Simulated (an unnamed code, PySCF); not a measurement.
Constitutional and geometric isomers with formula H6OSi3. All species are isolated molecules in the gas phase. One relaxed conformer stands for each flexible species; it need not be the lowest. Strings in code marks are SMILES.

Quantity: electronic energy of isomers of H6OSi3 relative to `O1[SiH2][SiH2][SiH2]1`, in kcal/mol. The restricted reference of `[SiH2]=[SiH]O[SiH3]`, `O[Si](=[SiH2])[SiH3]`, `O/[SiH]=[SiH]/[SiH3]`, `O/[SiH]=[SiH]\[SiH3]` and `O[SiH2][SiH]=[SiH2]` is unstable towards unrestricted orbitals.

Level 1: PBE-D3(BJ)/def2-TZVP // r2SCAN-D4/def2-TZVP (PySCF)
Level 2: frozen-core MP2/cc-pVTZ // r2SCAN-D4/def2-TZVP (unnamed code)
Level 3: M06-2X/6-31G* // r2SCAN-D4/def2-TZVP (PySCF)
Level 4: PBE/6-31G* // r2SCAN-D4/def2-TZVP (PySCF)

| species | level 1 | level 2 | level 3 | level 4 |
|---|---|---|---|---|
| `O[SiH]1[SiH2][SiH2]1` (H–O–Si–Si torsion 43°) | ___ | 39.0 | 41.3 | 33.6 |
| `O/[SiH]=[SiH]/[SiH3]` (H–O–Si–Si torsion 22°) | 39.4 | ___ | ___ | ___ |
| `O[Si](=[SiH2])[SiH3]` (H–O–Si–Si torsion 29°) | 43.3 | 50.1 | 53.2 | 43.9 |
| `O=[Si]([SiH3])[SiH3]` | ___ | 44.6 | 46.7 | 36.3 |
| `O/[SiH]=[SiH]\[SiH3]` (H–O–Si–Si torsion 156°) | 41.5 | 47.1 | 51.5 | 43.4 |
| `[SiH3][Si@@H]1O[SiH2]1` | ___ | 28.1 | 27.7 | ___ |
| `O=[SiH][SiH2][SiH3]` (O–Si–Si–Si torsion 8°) | 39.2 | 43.2 | 46.0 | 37.0 |
| `O[SiH2][SiH]=[SiH2]` (H–O–Si–Si torsion 169°, O–Si–Si–Si torsion -23°) | 44.0 | ___ | 51.3 | ___ |
| `[SiH2]=[SiH]O[SiH3]` (Si–Si–O–Si torsion 24°) | 28.0 | 29.3 | 30.6 | 29.0 |

What belongs in the gaps?


- `O[SiH]1[SiH2][SiH2]1` (H–O–Si–Si torsion 43°), level 1: 32.9
- `O/[SiH]=[SiH]/[SiH3]` (H–O–Si–Si torsion 22°), level 2: 45.0
- `O/[SiH]=[SiH]/[SiH3]` (H–O–Si–Si torsion 22°), level 3: 49.5
- `O/[SiH]=[SiH]/[SiH3]` (H–O–Si–Si torsion 22°), level 4: 41.0
- `O=[Si]([SiH3])[SiH3]`, level 1: 39.6
- `[SiH3][Si@@H]1O[SiH2]1`, level 1: 24.9
- `[SiH3][Si@@H]1O[SiH2]1`, level 4: 24.8
- `O[SiH2][SiH]=[SiH2]` (H–O–Si–Si torsion 169°, O–Si–Si–Si torsion -23°), level 2: 47.5
- `O[SiH2][SiH]=[SiH2]` (H–O–Si–Si torsion 169°, O–Si–Si–Si torsion -23°), level 4: 45.6
